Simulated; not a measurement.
Reaction (ligand exchange at the Si–C bond): `C[Si](C)(C)F` + H–F → `C[Si](C)(F)F` + CH₄

Program: an electronic-structure code. Geometries: PBE0-D4/def2-TZVP. ΔE: electronic, gas phase. CCSD(T)/CBS is the MP2 limit (def2-TZVPP, def2-QZVPP) plus CCSD(T) − MP2 in def2-TZVPP, frozen cores. This one scheme is used for every species. Functionals use def2-TZVPP.

| level | ΔE (kJ/mol) |
| --- | --- |
| revPBE | -158.2 |
| HF/def2-TZVPP | -185.4 |

Question: What does CCSD(T)/CBS give? (An estimate is asked.)

Answer: the program gave: -159.6 kJ/mol. The listed levels differ from it by 1.4, -25.8 kJ/mol.

Largest T1 diagnostic among the species: 0.011.

Leaving LDA and LC-ωPBE aside and taking each functional with its dispersion term where it has one, the values, not all of them listed here, spread over 24.8 kJ/mol, from B97M-V to revPBE-D4. From BLYP to BHLYP (50 % exact exchange), in def2-TZVPP and without D4, ΔE moves by −4.2 kJ/mol.

CCSD(T)/CBS has its own doubt, a few kJ/mol and more with outer-core shells, so smaller differences from it don't rank the levels.

Wall times of runs on species here (2 to 14 atoms): revPBE-D4/def2-TZVPP single point (4 runs), 0.15 to 2.2 s each; CCSD(T)/def2-TZVPP single point (4 runs), 0.25 s to 4.2 min each. They ran on 2 to 4 threads of AMD EPYC 7B13 or Arm Neoverse V2 (where recorded). Some hosts were shared with other jobs. The program was a development build.
